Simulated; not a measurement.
Reactions of CH3FSSe, SMILES `FC(S)[SeH]`.

Gas-phase electronic energies from the program, PBE0-D4/def2-TZVP geometries. CCSD(T)/CBS adds triple-zeta CCSD(T) − MP2 to the extrapolated MP2 energy (def2 sets, frozen cores). This one scheme is used for every species. DFT in def2-TZVPP. def2 core potentials past Kr. For In, Se, Sn, Te outer-core shells are correlated without core-valence functions, which leaves a few kJ/mol of doubt a bond. Scalar relativity is left out up to krypton. One conformer a species, not always the lowest.

```csv
reaction,CCSD(T)/CBS(def2) (eV)
`FC(S)[SeH]` + `CC(F)F` → `CC(F)(F)[SeH]` + `FCS`,0.02
`FC(S)[SeH]` + `[CH3][AlH][OH]` → `[CH3][Al]([OH])[SeH]` + `FCS`,-1.87
`FC(S)[SeH]` + NH₃ → `NC(F)S` + H₂Se,?
`FC(S)[SeH]` + H₂Se → `[SeH][SeH]` + `FCS`,-0.52
`FC(S)[SeH]` + H₂ → H₂Se + `FCS`,-0.73
`FC(S)[SeH]` + H₂Te → `FC(S)[TeH]` + H₂Se,?
`FC(S)[SeH]` + `[SH][SnH2][SeH]` → `[SeH][SnH2][SeH]` + `FC(S)S`,-0.14
`FC(S)[SeH]` + `[CH3][InH][Cl]` → `[CH3][In]([Cl])[SeH]` + `FCS`,-1.79
```

Task: Fill in the missing values. (Best estimate.)

Result: the program gave: `FC(S)[SeH]` + NH₃ → `NC(F)S` + H₂Se: -0.05 eV; `FC(S)[SeH]` + H₂Te → `FC(S)[TeH]` + H₂Se: -0.07 eV.

Largest T1 diagnostic: 0.012, for `[CH3][InH][Cl]`.

Wall-clock times of runs on species here (2 to 9 atoms): PBE0-D4/def2-TZVPP single point (18 runs), 0.05 to 7 s each; PBE0-D4/def2-TZVP vibrational analysis (18 runs), 0.15 s to 4.3 min each. They ran on 2 to 4 threads of various AMD EPYC, Arm Neoverse and Intel Xeon processors (where recorded). Some hosts were shared, and the program was a development build.
